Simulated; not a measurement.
Reactions of `[CH3][Al]([CH3])[TeH]`.

Calculated with an electronic-structure code (gas phase, PBE0-D4/def2-TZVP geometries, no zero-point term in ΔE). CCSD(T)/CBS is the MP2 limit (def2-TZVPP, def2-QZVPP) plus CCSD(T) − MP2 in def2-TZVPP, frozen cores. This one scheme is used for every species. Functionals use def2-TZVPP. Elements past krypton have def2 core potentials. For As, Ge, Te outer-core shells are correlated without core-valence functions, which leaves a few kJ/mol of doubt a bond. Scalar relativity is left out up to krypton. One conformer a species, not always the lowest. Close contacts that the SMILES don't draw, and that count in the energies: Te···Al 2.86 Å in `[CH3][AlH][CH2][TeH]`; S···Al 2.52 Å in `[CH3][Al]([CH3])[CH2]S`.

```csv
reaction,ωB97X-V (kcal/mol),CCSD(T)/CBS(def2) (kcal/mol)
`[CH3][Al]([CH3])[TeH]` + `[NH2][AlH2]` → `[CH3][AlH][TeH]` + `C[NH][AlH2]`,20.0,21.8
`[CH3][Al]([CH3])[TeH]` → `[CH3][AlH][CH2][TeH]`,34.2,33.1
`[CH3][Al]([CH3])[TeH]` + HCl → `[CH3][Al]([CH3])[Cl]` + H₂Te,-12.7,-10.4
`[CH3][Al]([CH3])[TeH]` + `O[SiH](O)O` → `O[Si](O)(O)[TeH]` + `[CH3][AlH][CH3]`,17.6,19.3
`[CH3][Al]([CH3])[TeH]` + `CC[SiH2]CS` → `[CH3][Al]([CH3])[CH2]S` + `CC[SiH2][TeH]`,10.9,11.1
`[CH3][Al]([CH3])[TeH]` + `OC[SiH2][SiH3]` → `[SiH3][SiH2]C[TeH]` + `[CH3][Al]([CH3])[OH]`,-22.0,-24.8
`[CH3][Al]([CH3])[TeH]` + H₂ → `[CH3][AlH][TeH]` + CH₄,-6.2,-4.9
`[CH3][Al]([CH3])[TeH]` + `[Cl][AlH][GeH3]` → `[CH3][Al]([CH3])[AlH][Cl]` + `[GeH3][TeH]`,21.2,22.7
`[CH3][Al]([CH3])[TeH]` + `C=C(N)CF` → `C=C(N)[TeH]` + `[CH3][Al]([CH3])[CH2]F`,41.2,41.2
`[CH3][Al]([CH3])[TeH]` + `B[AsH]N` → `N[AsH][TeH]` + `[BH2][Al]([CH3])[CH3]`,27.6,29.1
```

Largest T1 diagnostic: 0.014, for `B[AsH]N`.

Wall-clock times of runs on species here (2 to 15 atoms): PBE0-D4/def2-TZVPP single point (28 runs), 0.05 to 7.5 s each on 2 to 4 threads, plus one NVIDIA H100 GPU for one of the runs; PBE0-D4/def2-TZVP vibrational analysis (19 runs), 0.15 s to 4.7 min each on 2 to 4 threads. They ran on various AMD EPYC, Arm Neoverse and Intel Xeon processors (where recorded). Some hosts and some GPUs were shared, and the program was a development build.
